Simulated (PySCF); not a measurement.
C₃H₁₁NO₂Si, singlet, at a GFN2-xTB geometry.

The PySCF input:
```python
from pyscf import gto, scf, mcscf, mrpt
import numpy

mol = gto.M(
    atom='''
Si    1.29672763   -0.12092424   -0.14523000
O     1.41871328   -1.46466663    0.74722197
O     2.05746520   -0.38495995   -1.56438059
N    -0.35577980    0.21323912   -0.48731586
C    -1.37716768    0.26969664    0.53578174
C    -1.48847789    1.66471235    1.15467361
C    -2.71892154   -0.16989183   -0.04985106
H     2.01198084    0.85599917    0.66850704
H     1.31873120   -2.31479536    0.32695220
H     2.04207994    0.27989505   -2.24372962
H    -0.57766978    0.83467384   -1.25149087
H    -1.07318475   -0.43715583    1.31329910
H    -1.77355055    2.39183548    0.39582521
H    -0.53087667    1.95882273    1.57612606
H    -2.23749991    1.67376956    1.94232749
H    -2.62451480   -1.15404346   -0.50127292
H    -3.47769471   -0.21133341    0.72723106
H    -3.04355417    0.53250731   -0.81570029
''',
    basis='sto-3g',
    verbose=4,
)

mf = scf.RHF(mol)
mf.kernel()
mc = mcscf.CASCI(mf, 3, 2)
mc.fix_spin_(ss=0.0)
mc.kernel()
occ = numpy.linalg.eigvalsh(mc.fcisolver.make_rdm1(mc.ci, mc.ncas, mc.nelecas))[::-1]
ss = mc.fcisolver.spin_square(mc.ci, mc.ncas, mc.nelecas)[0]
print('natural occupations', occ.round(4), ' <S^2>', round(ss, 4))
e2 = mrpt.NEVPT(mc).kernel()
print('E(NEVPT2) = %.10f' % (mc.e_tot + e2))
```

### Question
What does this run give for the SCF-reference Mulliken (on the basis functions themselves) charges in atom order, SCF-reference HOMO-LUMO gap, SCF-reference dipole moment?

### Answer

| Item | Value |
|---|---|
| SCF-reference Mulliken (on the basis functions themselves) charges in atom order | Si1 1.23, O2 -0.53, O3 -0.53, N4 -0.58, C5 0.07, C6 -0.19, C7 -0.18, H8 -0.19, H9 0.18, H10 0.18, H11 0.14, H12 0.05, H13 0.05, H14 0.05, H15 0.06, H16 0.06, H17 0.06, H18 0.05 |
| SCF-reference HOMO-LUMO gap | 20.71 eV |
| SCF-reference dipole moment | 2.06 D |
